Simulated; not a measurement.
A geometry optimisation was started from the structure below. H6S2Si2 (intended: SMILES [SiH3][SiH](S)S), all coordinates scaled by 1.20.

```xyz
10

Si    -1.4275    -1.0529     0.1558
Si     0.7038     0.4189     0.8408
S      2.8056    -0.5408    -0.2969
S      0.3443     2.8510     0.0734
H     -1.1803    -2.7199     0.6782
H     -1.6257    -1.0054    -1.5968
H     -2.8683    -0.3938     0.9321
H      0.9099     0.3773     2.5926
H      2.1497    -0.3186    -1.8371
H      0.1885     2.3842    -1.5421
```
Charge 0, spin multiplicity 1.

Q: Does this structure survive relaxation with PBE0/def2-TZVP, restricted, and what comes out?

A: After 11 energy evaluations the energy has fallen by 136.2 kcal/mol and the intended bonds are there. Against the start: Newly counted as bonds: Si1–Si2 (2.68 → 2.34 Å), Si1–H5 (1.76 → 1.49 Å), Si1–H6 (1.76 → 1.49 Å), Si1–H7 (1.76 → 1.49 Å), Si2–H8 (1.76 → 1.48 Å), S3–H9 (1.69 → 1.34 Å), S4–H10 (1.69 → 1.34 Å). The end point (Cs): minimum.

Final geometry:
```xyz
10

Si    -1.2140    -0.8906     0.0882
Si     0.6547     0.4063     0.6300
S      2.4221    -0.4731    -0.2055
S      0.2966     2.4559     0.1142
H     -1.0185    -2.3027     0.5087
H     -1.3771    -0.8473    -1.3924
H     -2.4411    -0.3423     0.7226
H      0.9399     0.4544     2.0851
H      1.8971    -0.6477    -1.4302
H     -0.1598     2.1869    -1.1208
```

Bonds are judged by distance (1.2 times the sum of covalent radii, 1.32 for bridging hydrogen, 1.5 where pieces are held stiffly; atoms across a flat four-ring of two O, N, S or halogen bridges, and doubly bridged s-block atoms, are not joined).
